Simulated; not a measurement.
The numbers below are computed, except where a source is named.
Numerical settings for the californium ion Cf81+, [Ne] 3s2 3p5. Level of theory: Dirac Kohn-Sham, LDA (Slater exchange, Perdew-Wang correlation), spin-unpolarised, spherical densities, finite nucleus; open shells are shared between the two j in proportion to 2j + 1; Fermi nuclear charge, rms radius 5.84 fm (estimated from 0.836 A^(1/3) + 0.57 fm) (a radial shooting solver on a logarithmic mesh with Libxc functionals). The defaults (mesh step 0.008 in ln r, mesh end at 40 bohr or more with all orbitals vanishing there, Anderson mixing 0.5 over 9 steps, residual threshold near 1e-9 with the energy settled to 1e-9 hartree or 1e-11 of itself, here a cap of 84 iterations) give E = -24411.472 hartree and 3p3/2 at -11405.4 eV in 13 iterations. Run on one thread of a shared host, so times are rough (Intel(R) Xeon(R) Platinum 8488C): 0.05 s of CPU time, 0.05 s wall, 13 iterations on 2189 mesh points. One setting is changed at a time: mesh step in ln r 0.08; mesh step in ln r 0.12; mesh step in ln r 0.03; mesh end (bohr) 5; mesh end (bohr) 400; residual threshold 0.001; residual threshold 1e-05; mixing 2.5; linear mixing, mixing 1; linear mixing, mixing 0.8; mixing history 2; iteration cap 5. Which runs fail to converge, and which converge to a wrong energy?

Answer. Not converged within the cap: mesh step in ln r 0.08; mesh step in ln r 0.12; iteration cap 5. No run marked as converged misses the energy by more than 1 mhartree.
